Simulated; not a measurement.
Species: N IV. Configuration: [He] 2s2. All-electron calculation, scalar-relativistic Kohn-Sham, LDA (Slater exchange, Perdew-Wang correlation), spin-unpolarised, spherical densities, point nucleus. Program: a radial shooting solver on a logarithmic mesh with Libxc functionals.

Radial electron density D(r) = 4 pi r^2 rho(r):

```
   r/bohr * D(r) (the largest magnitude, 7.4, reaches the edge; | marks zero)
  0.02239 |      *
  0.02504 |        *
  0.02801 |         *
  0.03158 |            *
  0.03533 |              *
  0.03951 |                 *
   0.0442 |                    *
  0.04983 |                       *
  0.05574 |                           *
  0.06234 |                               *
  0.06973 |                                   *
  0.07799 |                                       *
  0.08794 |                                            *
  0.09836 |                                               *
     0.11 |                                                  *
   0.1231 |                                                     *
   0.1376 |                                                      *
   0.1552 |                                                      *
   0.1736 |                                                    *
   0.1942 |                                                 *
   0.2172 |                                             *
   0.2429 |                                        *
   0.2739 |                                 *
   0.3063 |                           *
   0.3426 |                     *
   0.3832 |                *
   0.4286 |            *
   0.4833 |          *
   0.5406 |         *
   0.6046 |          *
   0.6763 |           *
   0.7564 |             *
   0.8529 |              *
    0.954 |              *
    1.067 |             *
    1.193 |           *
    1.335 |         *
    1.505 |      *
    1.684 |    *
    1.883 |  *
    2.106 |*
    2.375 |*
    2.656 *
    2.971 *
    3.323 *
    3.717 *
    4.191 *
```

D(r) has 2 maxima, at r = 0.146, 0.917 bohr, and minima at 0.536 bohr, inside which lie 2.07 electrons.

The run behind this took 0.04 s (wall time) on one thread (processor not recorded).
